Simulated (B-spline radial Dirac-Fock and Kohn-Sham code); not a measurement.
## Photoemission from Pu at 15000 eV, detector at θ = 60°, φ = 180°

System: the free plutonium atom in the configuration [Rn] 5f6 7s2. These are calculated numbers from a radial atomic solver; the model is Dirac-Hartree-Slater photoionisation with a Latter tail; cross sections with all multipoles, angular parameters from the dipole term and its interference with E2. Thresholds are tabulated edges, those marked * orbital energies of the model. For linearly polarised light dσ/dΩ = σ/(4π) [1 + β P₂(cos θ) + (δ + γ cos²θ) sin θ cos φ], with θ from the polarisation vector and φ the angle between the beam and the projection of the electron momentum on the plane normal to the polarisation. The dipole factor is 1 + βP₂ and the non-dipole term is the rest of the bracket. Open shells are filled statistically over j.

```
subshell  threshold (eV)   σ (kb)     β      γ       δ  dipole factor  non-dipole term  dσ/dΩ (kb/sr)
      3s          5933.0     2.68  1.83  -0.05  -0.009          0.772           +0.020          0.169
   3p1/2          5547.0     3.73  1.58   0.30   0.003          0.802           -0.068          0.218
   3p3/2          4563.0     6.10  1.73   0.49   0.047          0.784           -0.148          0.309
   3d3/2          3970.0     3.30  1.32   1.63   0.196          0.835           -0.522         0.0824
   3d5/2          3775.0     4.04  1.14   1.66   0.224          0.857           -0.554         0.0976
      4s          1559.0    0.796  1.84  -0.20  -0.009          0.770           +0.051         0.0520
   4p1/2          1380.0    0.987  1.62   0.54  -0.001          0.798           -0.117         0.0534
   4p3/2          1123.0     1.56  1.77   0.74   0.040          0.779           -0.195         0.0724
   4d3/2           846.0    0.783  1.32   1.79   0.169          0.835           -0.533         0.0188
   4d5/2           798.0    0.955  1.10   1.76   0.209          0.862           -0.562         0.0228
   4f5/2           436.0   0.0968  0.72   1.99   0.516          0.909           -0.878       0.000241
   4f7/2           424.0    0.114  0.68   1.94   0.543          0.915           -0.891       0.000211
      5s           350.0    0.214  1.84  -0.21  -0.009          0.770           +0.052         0.0140
   5p1/2           283.0    0.244  1.62   0.61  -0.002          0.797           -0.130         0.0130
   5p3/2           213.0    0.376  1.77   0.80   0.038          0.778           -0.207         0.0171
   5d3/2           113.0    0.158  1.32   1.82   0.164          0.835           -0.536        0.00376
   5d5/2           102.0    0.190  1.09   1.78   0.207          0.863           -0.564        0.00453
   5f5/2           6.74*  0.00439  0.71   1.98   0.512          0.911           -0.873       1.32e-05
   5f7/2           5.56*  0.00498  0.67   1.93   0.540          0.916           -0.886       1.17e-05
      6s          52.59*   0.0434  1.84  -0.21  -0.009          0.770           +0.052        0.00284
   6p1/2          33.38*   0.0417  1.62   0.62  -0.002          0.797           -0.133        0.00220
   6p3/2          22.85*   0.0572  1.78   0.82   0.038          0.778           -0.209        0.00259
      7s           5.21*  0.00369  1.84  -0.21  -0.009          0.770           +0.052       0.000242
```
